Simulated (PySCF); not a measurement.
An unknown gives this computed stick spectrum. Method used: TDDFT CAM-B3LYP/def2-SVPD, vertical, gas phase, core orbitals frozen in the response (PySCF 2.14.0, density-fitted response routines). Geometries: PBE0-D3(BJ)/def2-SVP, one conformer each. Relativistic effects are left out although some hold elements past zinc.

```json
{"state": "S1", "ν̃ (cm⁻¹)": "53860", "f": "0.074", "main configurations (H = HOMO, L = LUMO)": "H→L (92%)"}
{"state": "S2", "ν̃ (cm⁻¹)": "59660", "f": "0.067", "main configurations (H = HOMO, L = LUMO)": "H→L+2 (93%)"}
{"state": "S3", "ν̃ (cm⁻¹)": "60340", "f": "0.127", "main configurations (H = HOMO, L = LUMO)": "H→L+1 (93%)"}
{"state": "S4", "ν̃ (cm⁻¹)": "69900", "f": "0.066", "main configurations (H = HOMO, L = LUMO)": "H-1→L (87%)"}
{"state": "S5", "ν̃ (cm⁻¹)": "70250", "f": "0.0014", "main configurations (H = HOMO, L = LUMO)": "H-2→L (60%), H-1→L+2 (35%)"}
{"state": "S6", "ν̃ (cm⁻¹)": "75460", "f": "0.037", "main configurations (H = HOMO, L = LUMO)": "H-1→L+2 (49%), H-2→L (22%), H→L+7 (10%)"}
{"state": "S7", "ν̃ (cm⁻¹)": "76480", "f": "0.050", "main configurations (H = HOMO, L = LUMO)": "H-1→L+1 (44%), H→L+6 (28%), H→L+5 (18%)"}
{"state": "S8", "ν̃ (cm⁻¹)": "77480", "f": "0.068", "main configurations (H = HOMO, L = LUMO)": "H→L+3 (81%)"}
{"state": "S9", "ν̃ (cm⁻¹)": "78160", "f": "0.068", "main configurations (H = HOMO, L = LUMO)": "H→L+4 (43%), H→L+7 (21%), H-2→L+1 (10%)"}
{"state": "S10", "ν̃ (cm⁻¹)": "78320", "f": "0.234", "main configurations (H = HOMO, L = LUMO)": "H→L+6 (44%), H-1→L+1 (32%), H-2→L+2 (10%)"}
```

Orbital energies (eV): HOMO-3 -13.62, HOMO-2 -12.26, HOMO-1 -11.49, HOMO -9.73, LUMO 0.43, LUMO+1 1.05, LUMO+2 1.11.

Problem. Which structure fits?
A. `[H][As]([H])C(F)(F)F`
B. `FCCC[AsH2]`
C. `F[CH2][GeH2][AsH2]`
D. `[C@H](C)(CC[AsH2])F`

Solution. A. Its S1, at 6.68 eV, is the highest among the candidates; the nearest of the others has S1 at 6.42 eV. S1 is HOMO→LUMO (92%). Löwdin shares by element: HOMO arsenic 65%, hydrogen 15%, carbon 9%; LUMO arsenic 52%, hydrogen 22%, carbon 15%. At the same level the other candidates give, for their lowest levels:
- `F[CH2][GeH2][AsH2]`: 6.42 eV (f 0.024); 6.50 eV (f 0.120); 6.57 eV (f 0.177); 7.23 eV (f 0.032); 7.56 eV (f 0.004); T1 5.34 eV; HOMO -8.67, LUMO 0.65 eV
- `FCCC[AsH2]`: 6.34 eV (f 0.071); 6.82 eV (f 0.130); 7.03 eV (f 0.079); 7.81 eV (f 0.022); 8.13 eV (f 0.027); T1 5.40 eV; HOMO -8.36, LUMO 1.02 eV
- `C[C@H](F)CC[AsH2]`: 6.38 eV (f 0.077); 6.75 eV (f 0.086); 6.92 eV (f 0.126); 7.89 eV (f 0.005); 8.06 eV (f 0.001); T1 5.41 eV; HOMO -8.50, LUMO 1.00 eV
Triplets come from the Tamm–Dancoff approximation.

Without π bonds the low states may be Rydberg-like; a valence basis with one diffuse set may place them up to an eV too high.

Time and hardware: 4 timed runs behind this (TDDFT CAM-B3LYP/def2-SVPD; inputs of 7 to 16 atoms) took 11 s to 1.8 min of wall time each, on one thread of Arm Neoverse V2 (where recorded). Some hosts were shared with other jobs, which can slow a run.
